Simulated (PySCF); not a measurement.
These 2 structures share the formula C5H13NOSi. The calculation used PBE0-D3(BJ)/def2-SVP geometry optimisation, gas phase in PySCF. One conformer each; no zero-point energy, no entropy. No frequencies were run at this level. Point groups hold within 0.08 Å.

Problem. Rank from lowest to highest electronic energy at this level (kcal/mol).
A. `[CH3:1][O:2][CH2:3][C@@H:4]1[CH2:5][NH:6][SiH2:7][CH2:8]1` with C1–O2–C3–C4 180°, O2–C3–C4–C5 64°, C3–C4–C5–N6 -167°, C4–C5–N6–Si7 28°, C5–N6–Si7–C8 -7°, N6–Si7–C8–C4 -16°
B. `[CH3:1][C@@H:2]1[CH2:3][NH:4][Si@H:5]([OH:6])[C@H:7]1[CH3:8]` with N4–Si5–O6–H -45°, C1–C2–C3–N4 -82°, C2–C3–N4–Si5 -24°, C3–N4–Si5–O6 123°, N4–Si5–C7–C8 -98°

Solution. B (0.0), A (47.1).

As drawn, the lower has an O–H bond and an Si–O bond, which the higher lacks.

```tsv
SMILES	E (Eh)	E rel (kcal/mol)	dipole (D)	point group	A, B, C (MHz)
C[C@@H]1CN[Si@H](O)[C@H]1C	-617.08689	0.0	2.08	C1	2004, 1555, 1334
COC[C@@H]1CN[SiH2]C1	-617.01176	47.1	1.85	C1	3920, 892.4, 827.0
```

Run times: of two timed runs behind this (PBE0-D3(BJ)/def2-SVP geometry optimisation; inputs of 21 atoms), the shorter took 2.9 min of wall time and the longer 4.3 min, on one thread of AMD EPYC or Arm Neoverse V1. The hosts were shared with other jobs, which can slow a run.
